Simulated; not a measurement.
Reactions of `C[NH][Al]([OH])[OH]`.

Program: an electronic-structure code. Geometries: PBE0-D4/def2-TZVP. ΔE: electronic, gas phase. CBS: MP2 limit from def2 TZ/QZ plus the TZ coupled-cluster correction, frozen cores. This one scheme is used for every species. Open shells (•) are unrestricted, without spin–orbit coupling. For Br, Se outer-core shells are correlated without core-valence functions, which leaves a few kJ/mol of doubt a bond. Scalar relativity is left out up to krypton. One conformer a species, not always the lowest.

Q: Order these by ΔE at CCSD(T)/CBS, lowest first. (An estimate is asked.)
A. `C[NH][Al]([OH])[OH]` → `[CH2]` (triplet) + `[NH2][Al]([OH])[OH]`
B. `C[NH][Al]([OH])[OH]` → `[OH][AlH][OH]` + `C=N`
C. `C[NH][Al]([OH])[OH]` → `[OH][Al][OH]`• + `C[NH]`•
D. `C[NH][Al]([OH])[OH]` + H₂Se → `[OH][Al]([OH])[SeH]` + CH₃NH₂
E. `C[NH][Al]([OH])[OH]` + HBr → `[OH][Al]([OH])[Br]` + CH₃NH₂
F. `C[NH][Al]([OH])[OH]` + `C#C` → `C#[C][Al]([OH])[OH]` + CH₃NH₂
G. `C[NH][Al]([OH])[OH]` + H₂O → `[OH][Al]([OH])[OH]` + CH₃NH₂
H. `C[NH][Al]([OH])[OH]` + `CCO[SiH2]Cl` → `CC(C)O[SiH2]Cl` + `[NH2][Al]([OH])[OH]`

A: E (-77.5 kJ/mol), H (-62.3 kJ/mol), G (-49.0 kJ/mol), D (-31.9 kJ/mol), F (+19.9 kJ/mol), B (+206.0 kJ/mol), A (+389.7 kJ/mol), C (+436.6 kJ/mol).

Largest T1 diagnostic: 0.016, for `[OH][Al][OH]`•.

Wall-clock times of runs on species here: PBE0-D4/def2-TZVP vibrational analysis (16 runs), 0.8 s to 5.1 min each. They ran on 2 to 4 threads of various AMD EPYC, Arm Neoverse and Intel Xeon processors (where recorded). Some shared hosts; development build.
